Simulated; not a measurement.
Reaction (ligand exchange at the Sb–Se bond): `[CH3][SbH][SeH]` + `CCO` → `CC[O][SbH][CH3]` + H₂Se

Computed with an electronic-structure code on PBE0-D4/def2-TZVP structures; ΔE is electronic, products minus reactants. CBS: MP2 limit from def2 TZ/QZ plus the TZ coupled-cluster correction, frozen cores. DFT in def2-TZVPP. B3LYP here is the variant with VWN-RPA as its local correlation; programs differ in this. def2 core potentials past Kr. For Sb, Se outer-core shells are correlated without core-valence functions, which leaves a few kJ/mol of doubt a bond. Scalar relativity is left out up to krypton. Each species was taken in one conformer, which may not be the lowest.

`[CH3][SbH][SeH]`:

```xyz
8

C    -0.382    0.834   -0.893
Sb    1.129   -0.442   -0.031
Se   -0.228   -1.171    2.018
H    -0.414    1.764   -0.326
H    -1.355    0.349   -0.857
H    -0.115    1.051   -1.929
H     0.623   -1.807   -0.931
H     0.743   -0.579    2.947
```

`CCO`:

Cartesian coordinates in Å:
```
C -0.111 0.834 -0.356
C 0.361 -0.367 0.436
O -0.606 -1.395 0.503
H 0.642 1.627 -0.344
H -1.038 1.230 0.064
H -0.295 0.568 -1.401
H 0.558 -0.083 1.472
H 1.306 -0.746 0.020
H -0.817 -1.668 -0.393
```

`CC[O][SbH][CH3]`:

```xyz
14

C     0.201   -1.793    0.440
C    -0.993   -0.935    0.081
O    -1.160    0.119    1.004
Sb   -0.804    1.990    0.532
C     1.152    1.734   -0.339
H     1.128   -1.218    0.385
H     0.283   -2.644   -0.242
H     0.099   -2.175    1.457
H    -1.907   -1.543    0.105
H    -0.894   -0.560   -0.948
H    -1.562    1.915   -1.017
H     1.417    2.650   -0.871
H     1.161    0.901   -1.040
H     1.880    1.560    0.453
```

H₂Se:

Cartesian coordinates in Å:
```
Se -0.546 0.004 -0.413
H 0.900 -0.128 -0.624
H -0.354 0.124 1.037
```

Task: Is it downhill or uphill in electronic energy at CCSD(T)/CBS, and by how much? (An estimate is asked.)

Result: Computed: Uphill: ΔE = +15.0 kcal/mol.

Task: What do these levels give: PBE-D4, B3LYP-D4, r2SCAN, HF/def2-TZVPP, CCSD/def2-TZVPP, CCSD(T)/def2-TZVPP, HF/def2-QZVPP, MP2/def2-QZVPP, SCS-MP2/def2-QZVPP, HF/CBS(def2), MP2/CBS(def2), CCSD/CBS(def2)? (An estimate is asked.)

Result: the program gave: PBE-D4 15.8, B3LYP-D4 14.6, r2SCAN 15.6, HF/def2-TZVPP 16.8, CCSD/def2-TZVPP 14.2, CCSD(T)/def2-TZVPP 13.7, HF/def2-QZVPP 16.3, MP2/def2-QZVPP 15.4, SCS-MP2/def2-QZVPP 14.5, HF/CBS(def2) 16.3, MP2/CBS(def2) 16.1, CCSD/CBS(def2) 15.4 kcal/mol.

Largest T1 diagnostic among the species: 0.013.

From PBE to PBE0 (25 % exact exchange), in def2-TZVPP and without D4, ΔE moves by +1.2 kcal/mol. The D4 term adds −1.4 kcal/mol with B3LYP and −0.9 kcal/mol with PBE0; it sums over pairs of atoms, weighted by their polarisabilities, and B3LYP, whose exchange is more repulsive, gets the larger term. In def2-TZVPP, CCSD(T) changes the Hartree–Fock value by −3.1 kcal/mol (the triples alone add −0.5 kcal/mol) and MP2 changes it by −1.9 kcal/mol.

Wall-clock times of runs on species here (3 to 14 atoms): PBE-D4/def2-TZVPP single point (4 runs), 0.7 to 6 s each on 2 to 4 threads, plus one NVIDIA H100 GPU for one of the runs; PBE0-D4/def2-TZVPP single point (4 runs), 0.56 to 2.2 s each on 2 to 4 threads, plus one NVIDIA H100 GPU for one of the runs; MP2/def2-QZVPP single point (3 runs), 4.7 to 15 s each on 2 to 4 threads, plus one NVIDIA H100 GPU for one of the runs; CCSD(T)/def2-QZVPP single point, 7.5 s on 2 threads; CCSD(T)/def2-TZVPP single point (4 runs), 1.4 to 30 s each on 2 to 4 threads, plus one NVIDIA H100 GPU for one of the runs; PBE0-D4/def2-TZVP vibrational analysis (3 runs), 4.5 to 63 s each on 2 to 4 threads. They ran on AMD EPYC 7R13 or AMD EPYC 9R45 (where recorded). Some hosts and some GPUs were shared, and the program was a development build.
